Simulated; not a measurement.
Several starts with the same atoms were relaxed. [WH5]+. Multiplicity 1 throughout.

The numbers are results of CCSD(T)/def2-TZVP with def2 ECPs, restricted, no frozen orbitals, not measurements.

```json
[
 {"": "A", "start": "pentagonal planar", "first stationary point": "symmetry-held; no imaginary mode found, but not established as a minimum (see note)", "final structure": "same bonds, pentagonal planar; against B: H–W 1.75 against 1.66/1.67/1.70 Å; sorted bond angles differing by up to 38°", "point group": "D5h", "ΔE (kcal/mol)": "137.7"},
 {"": "B", "start": "square pyramidal", "first stationary point": "saddle of order 2 (C4v; five-coordinate with largest angles of 121° and 121°; against the end: sorted bond angles differing by up to 31°)", "final structure": "same bonds, five-coordinate with largest angles of 120° and 120°", "point group": "C2v", "ΔE (kcal/mol)": "0.0"},
 {"": "C", "start": "trigonal bipyramidal", "first stationary point": "minimum", "final structure": "same bonds, five-coordinate with largest angles of 120° and 120°", "point group": "C2v", "ΔE (kcal/mol)": "0.0"}
]
```

A symmetric start tends to keep its symmetry and may stop on a saddle point; such points were followed down their imaginary modes. ΔE is the electronic energy of the final structure above the lowest one found. Bonds are judged by distance (1.2 times the sum of covalent radii, 1.32 for bridging hydrogen, 1.5 where pieces are held stiffly; atoms across a flat four-ring of two O, N, S or halogen bridges, and doubly bridged s-block atoms, are not joined). These are local relaxations, not a global search.
Frozen orbitals beyond the core potentials: 0. Spin–orbit coupling is left out, which matters for heavy atoms.
A: The log notes that the restricted HF determinant, a minimum among restricted ones, is lowered by spin polarisation, as is common in HF with low-lying triplets, stretched bonds or diradicals. Its harmonic frequencies are not reliable: they give a zero-point energy of 31.6 kcal/mol against 22.5 for B, although its bonds are longer, so the lack of an imaginary mode does not show that the planar form is a true minimum.
